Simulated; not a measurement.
PBE against PBE0 for C2H6F2Si2, multiplicity 1. Each level is taken at its own relaxed geometries (where no basis is named, def2-TZVP; DFT functionals carry a dispersion term only where D3 is named).

The structure compared is the lowest at PBE0 among those that both levels reach and that pass the checks made (modes over 15 cm⁻¹, clear bonding, no singlet with degenerate open orbitals and, where defined, T1 under 0.022 for singlets or 0.03 for open shells and <S²> within 0.1 of the pure value). Its geometry at PBE0:

```xyz
12

Si    -0.2426     0.2336     0.1579
C     -1.7372    -0.6353    -0.5434
C     -0.3201     1.5908     1.1892
Si     1.8738    -0.6107    -0.3303
F      2.0486    -0.7666    -1.9083
F      2.9620     0.4349     0.1735
H     -2.6453    -0.1207    -0.2233
H     -1.7076    -0.6440    -1.6354
H     -1.7884    -1.6724    -0.2033
H      0.5846     2.0545     1.5668
H     -1.2472     2.0615     1.4994
H      2.2194    -1.9257     0.2573
```
Charge 0, spin multiplicity 1.

```
quantity                                                                   PBE   PBE0  PBE − PBE0
-----------------------------------------------------------------------  -----  -----  ----------
C[SiH2]/[Si](F)=C/F (C1) above C=[Si](C)[SiH](F)F (C1) (kcal/mol)         57.1   60.0        -2.9
C/C(=[SiH]/F)[SiH2]F (C1) above C=[Si](C)[SiH](F)F (C1) (kcal/mol)        13.0   12.1        +1.0
C[Si@@H](F)C(F)=[SiH2] (C1) above C=[Si](C)[SiH](F)F (C1) (kcal/mol)      53.5   55.4        -1.9
FC1(F)[SiH2][C@@H]1[SiH3] (C1) above C=[Si](C)[SiH](F)F (C1) (kcal/mol)   95.1   95.7        -0.6
C[Si@H]1[C@H](F)[Si@@H]1F (C1) above C=[Si](C)[SiH](F)F (C1) (kcal/mol)   51.0   51.6        -0.6
mean C–H bond (Å)                                                        1.096  1.089      +0.007
shortest C–Si bond (Å)                                                   1.721  1.706      +0.015
longest C–Si bond (Å)                                                    1.878  1.866      +0.012
mean F–Si bond (Å)                                                       1.614  1.593      +0.020
mean Si–H bond (Å)                                                       1.492  1.481      +0.011
mean Si–Si bond (Å)                                                      2.339  2.330      +0.008
highest mode (cm⁻¹)                                                       3166   3249         -83
```

Energy differences are electronic, without zero-point terms. The ab initio and DFT runs are restricted. Only some starts were tried; other isomers or loose complexes may lie lower. Modes are matched by rank, not by symmetry. 

PBE0 is itself an approximate functional, so these are differences between two approximations. Differences are taken before rounding.
Bonds are judged by distance (1.2 times the sum of covalent radii, 1.32 for bridging hydrogen, 1.5 where pieces are held stiffly; atoms across a flat four-ring of two O, N, S or halogen bridges, and doubly bridged s-block atoms, are not joined).
